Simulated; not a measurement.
A set of 12 reactions (substitution), with CCSD(T)/CBS values in kJ/mol:

```tsv
reaction	ΔE
`FC[C@@]1(F)O[C@H]1F` + `[SH][SnH2][Cl]` → `FC[S][SnH2][Cl]` + `F[C@@H]1O[C@H]1F`	23.9
`C=NC(N)(O)F` + H–F → `C=NC(N)(F)F` + H₂O	-0.1
`FCBCl` + NH₃ → `NCBCl` + H–F	-22.5
`CC(C)(C)N` + `CS[Si]S` → `CS[Si]SC` + `CC(C)N`	47.8
`BC(B)C` + H₂Se → `BC(C)[SeH]` + BH₃	64.2
`FC(F)(F)COBCl` + CH₃NH₂ → `CNCC(F)(F)F` + `OBCl`	-39.1
`C=C(Br)OC` + H₂S → `C=C(S)OC` + HBr	-17.3
`C[CH2][Zn][F]` + H₂S → `[F][Zn][CH2]S` + CH₄	-0.9
`CC/C=[CH]/[AlH2]` + HBr → `CC/C=C\Br` + `[AlH3]`	63.3
`CS[CH2][ZnH]` + `O[SiH3]` → `[SiH3]O[CH2][ZnH]` + CH₃SH	70.1
`CC(N)N` + H₂S → `NC(N)S` + CH₄	4.2
`SC1OC[SiH2]1` + H–F → `FC1OC[SiH2]1` + H₂S	25.8
```

Computed with an electronic-structure code on PBE0-D4/def2-TZVP structures; ΔE is electronic, products minus reactants. CBS: MP2 limit from def2 TZ/QZ plus the TZ coupled-cluster correction, frozen cores. This one scheme is used for every species. Double bonds are as drawn, so ΔE can hold a change between cis and trans. Functionals use def2-TZVPP. B3LYP here is the variant with VWN-RPA as its local correlation; programs differ in this. def2 core potentials past Kr. For Br, Se, Sn outer-core shells are correlated without core-valence functions, which leaves a few kJ/mol of doubt a bond. Scalar relativity is left out up to krypton. Each species was taken in one conformer, which may not be the lowest.

Task: Give the mean, mean absolute and largest difference (level minus CCSD(T)/CBS, kJ/mol) for: r2SCAN-D4, B3LYP-D4, ωB97X-V, B2PLYP, B3LYP, HF/def2-TZVPP, SCS-MP2/def2-TZVPP, CCSD/def2-TZVPP, CCSD(T)/def2-TZVPP, HF/def2-QZVPP, MP2/def2-QZVPP, SCS-MP2/def2-QZVPP, MP2/CBS(def2), CCSD/CBS(def2). (Best estimate.)

Result: Computed: 
```csv
level,mean,mean absolute,largest
r2SCAN-D4,-1.1,5.0,-13.7
B3LYP-D4,-2.7,5.9,-12.8
ωB97X-V,-1.5,4.9,-17.2
B2PLYP,-1.4,4.3,-13.7
B3LYP,-2.2,7.6,-23.6
HF/def2-TZVPP,-1.2,10.2,-31.4
SCS-MP2/def2-TZVPP,-0.6,2.6,-7.9
CCSD/def2-TZVPP,0.5,4.2,-10.6
CCSD(T)/def2-TZVPP,0.2,2.6,-6.8
HF/def2-QZVPP,-1.2,10.3,-30.9
MP2/def2-QZVPP,0.2,3.8,11.2
SCS-MP2/def2-QZVPP,-0.7,1.4,-6.9
MP2/CBS(def2),0.1,4.6,14.0
CCSD/CBS(def2),0.3,1.7,-3.8
```

The largest T1 diagnostic in the set is 0.016, for `[F][Zn][CH2]S` (customary mark 0.02).

CCSD(T)/CBS is a level of theory with its own doubt, and the functionals carry their triple-zeta basis error, so these figures describe this set and don't rank the functionals.

Wall times of runs on species here (2 to 16 atoms): PBE0-D4/def2-TZVPP single point (41 runs), 0.15 to 8.1 s each on 2 to 4 threads, plus one NVIDIA H100 GPU for 2 of the runs; wB97X-V/def2-TZVPP single point (41 runs), 0.4 to 17 s each on 2 to 4 threads, plus one NVIDIA H100 GPU for 2 of the runs; PBE0-D4/def2-TZVP relaxation (41 runs), 0.6 to 91 s each on 2 to 4 threads, plus one NVIDIA H100 GPU for 2 of the runs; PBE0-D4/def2-TZVP vibrational analysis (31 runs), 0.8 s to 6.1 min each on 2 to 4 threads, plus one NVIDIA H100 GPU for one of the runs. They ran on various AMD EPYC, Arm Neoverse and Intel Xeon processors (where recorded). Some hosts and some GPUs were shared, so the times are rough. The program was a development build.
